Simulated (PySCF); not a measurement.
Predicted microwave data (PBE0-D3(BJ)/def2-SVP geometry optimisation, gas phase in PySCF 2.14.0) for one isomer of C4H10Si:

| Item | Value |
| --- | --- |
| Rotational constants | A = 6100, B = 2366, C = 1894 MHz |
| Dipole components | \|μa\| = 0.05 D, \|μb\| = 0.28 D, \|μc\| = 0.25 D |
| Inertial defect | -29.65 u·Å² |
| κ | -0.78 |

Question: Which candidate fits, each taken in the one conformer that was computed?
A. `[CH2:1]=[CH:2][CH2:3][SiH2:4][CH3:5]` with C1–C2–C3–Si4 103°, C2–C3–Si4–C5 -61°
B. `[CH3:1][SiH:2]1[CH2:3][CH2:4][CH2:5]1` with C1–Si2–C3–C4 -138°, Si2–C3–C4–C5 23°, C3–C4–C5–Si2 -23°, C1–Si2–C5–C4 138°
C. SiHMe2(vinyl) (`[H][Si](C)(C)C=C`)
D. `[CH2:1]=[C:2]([CH3:3])[SiH2:4][CH3:5]` with C1–C2–Si4–C5 -123°

Answer: A. It is C=CC[SiH2]C, an asymmetric top, point group C1. The candidates at the same level (rigid rotor, commonest isotopes):

| SMILES | A (MHz) | B (MHz) | C (MHz) | μa (D) | μb (D) | μc (D) | Δ (u·Å²) | point group | rotor |
| --- | --- | --- | --- | --- | --- | --- | --- | --- | --- |
| [H][Si](C)(C)C=C | 5221 | 2585 | 1971 | 0.18 | 0.00 | 0.52 | -35.88 | – | asymmetric top |
| C[SiH]1CCC1 | 7504 | 2856 | 2428 | 0.44 | 0.00 | 0.51 | -36.11 | Cs | asymmetric top |
| C=CC[SiH2]C | 6100 | 2366 | 1894 | 0.05 | 0.28 | 0.25 | -29.65 | C1 | asymmetric top |
| C=C(C)[SiH2]C | 5813 | 2527 | 2058 | 0.04 | 0.75 | 0.45 | -41.38 | C1 | asymmetric top |

`C=C(C)[SiH2]C` has C 9 % too high; `[H][Si](C)(C)C=C` has A 14 % too low; `C[SiH]1CCC1` has C 28 % too high. No structure here is proved a minimum.

Cost: 4 timed runs behind this (PBE0-D3(BJ)/def2-SVP geometry optimisation; inputs of 15 atoms) needed 38 to 73 s of wall time each, on one thread of Arm Neoverse V1 or Arm Neoverse V2 (where recorded). Some hosts were shared with other jobs, which can slow a run.
